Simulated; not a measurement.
`C[Se]CC=S` and `[SiH3]SCC=S` differ in one atom or group.

PBE0-D4/def2-TZVP geometries, multiplicity 1. Each molecule was computed in one conformer, which needn't be the lowest.

Scalar relativity is left out up to krypton. Spin–orbit coupling is left out; it splits and shifts lone-pair levels of the heavy atoms by tenths of an eV.

```tsv
property	`C[Se]CC=S`
size of the dipole moment (ωB97M-V/def2-TZVPP) / D	1.49
HOMO–LUMO gap (PBE/def2-TZVPP) / eV	2.13
size of the dipole moment (PBE/def2-TZVPP) / D	1.82
HOMO–LUMO gap (B3LYP/def2-TZVPP) / eV	3.79
HOMO–LUMO gap (PBE0/def2-TZVPP) / eV	4.19
HOMO energy (ωB97M-V/def2-TZVPP) / eV	-8.61
```

Question: What does the change do to each property? (Best estimate.)

Answer: The calculation gave: 
```csv
property,`[SiH3]SCC=S`,shift
size of the dipole moment (ωB97M-V/def2-TZVPP) / D,1.21,-0.28
HOMO–LUMO gap (PBE/def2-TZVPP) / eV,2.12,-0.01
size of the dipole moment (PBE/def2-TZVPP) / D,1.33,-0.49
HOMO–LUMO gap (B3LYP/def2-TZVPP) / eV,3.83,0.04
HOMO–LUMO gap (PBE0/def2-TZVPP) / eV,4.25,0.06
HOMO energy (ωB97M-V/def2-TZVPP) / eV,-8.92,-0.31
```

With PBE0 the HOMO falls by 0.28 eV and the LUMO falls by 0.23 eV, so the gap widens by about 0.05 eV. PBE moves the HOMO by -0.26 eV and ωB97M-V by -0.31 eV. Dipoles are sizes alone; their direction can turn.

B3LYP here is the variant with VWN-RPA as its local correlation; programs differ in this.

Wall-clock times of runs on species here (11 atoms): PBE0-D4/def2-TZVPP single point (2 runs), 4.2 to 4.8 s each; B97M-V/def2-TZVPP single point, 13 s; wB97M-V/def2-TZVPP single point (2 runs), 16 to 18 s each; PBE0-D4/def2-TZVP relaxation (2 runs), 44 to 55 s each; PBE0-D4/def2-TZVP vibrational analysis, 4 min. They ran on 4 threads of Arm Neoverse V1 (where recorded). Some hosts were shared, so the times are rough. The program was a development build.
